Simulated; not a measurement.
Reactions of `BN(C)[SiH2][SiH3]`.

Program: an electronic-structure code. Geometries: PBE0-D4/def2-TZVP. ΔE: electronic, gas phase. CBS: MP2 limit from def2 TZ/QZ plus the TZ coupled-cluster correction, frozen cores. This one scheme is used for every species. Functionals use def2-TZVPP. For Se outer-core shells are correlated without core-valence functions, which leaves a few kJ/mol of doubt a bond. Scalar relativity is left out up to krypton. Each species was taken in one conformer, which may not be the lowest.

| reaction | CCSD(T)/CBS(def2) (kcal/mol) |
| --- | --- |
| `BN(C)[SiH2][SiH3]` + `OCCO` → `OCCO[SiH3]` + `BN(C)[SiH3]` | -21.0 |
| `BN(C)[SiH2][SiH3]` + `N#CO` → `BOC#N` + `CN[SiH2][SiH3]` | 6.6 |
| `BN(C)[SiH2][SiH3]` + `C=C(F)CCl` → `C=C([SiH3])CCl` + `BN(C)[SiH2]F` | -52.2 |
| `BN(C)[SiH2][SiH3]` + `NCCO` → `OCCN[SiH3]` + `BN(C)[SiH3]` | -10.4 |
| `BN(C)[SiH2][SiH3]` + `N=C(N)F` → `BNC(=N)F` + `CN[SiH2][SiH3]` | ? |
| `BN(C)[SiH2][SiH3]` + `OCBCl` → `BN(C)[SiH2]Cl` + `OCB[SiH3]` | 3.5 |
| `BN(C)[SiH2][SiH3]` + `[SiH3][SiH2][SeH]` → `B[Se][SiH2][SiH3]` + `CN[SiH2][SiH3]` | 14.9 |
| `BN(C)[SiH2][SiH3]` + `ClC1(Cl)CC1` → `[SiH3]C1(Cl)CC1` + `BN(C)[SiH2]Cl` | ? |
| `BN(C)[SiH2][SiH3]` + `NCC[SiH2]F` → `BN(C)[SiH2]N` + `F[SiH2]CC[SiH3]` | ? |
| `BN(C)[SiH2][SiH3]` + `COCS` → `COCSC` + `BN[SiH2][SiH3]` | -6.5 |

Q: Fill in the missing values. (Estimate.)

A: The calculation gave: `BN(C)[SiH2][SiH3]` + `N=C(N)F` → `BNC(=N)F` + `CN[SiH2][SiH3]`: +6.9 kcal/mol; `BN(C)[SiH2][SiH3]` + `ClC1(Cl)CC1` → `[SiH3]C1(Cl)CC1` + `BN(C)[SiH2]Cl`: -42.9 kcal/mol; `BN(C)[SiH2][SiH3]` + `NCC[SiH2]F` → `BN(C)[SiH2]N` + `F[SiH2]CC[SiH3]`: -28.1 kcal/mol.

Largest T1 diagnostic: 0.016, for `BOC#N`.

Wall-clock times of runs on species here (4 to 15 atoms): PBE0-D4/def2-TZVPP single point (27 runs), 1.6 to 12 s each; PBE0-D4/def2-TZVP vibrational analysis (21 runs), 22 s to 6.2 min each. They ran on 2 to 4 threads of various AMD EPYC, Arm Neoverse and Intel Xeon processors (where recorded). Some hosts were shared with other jobs. The program was a development build.
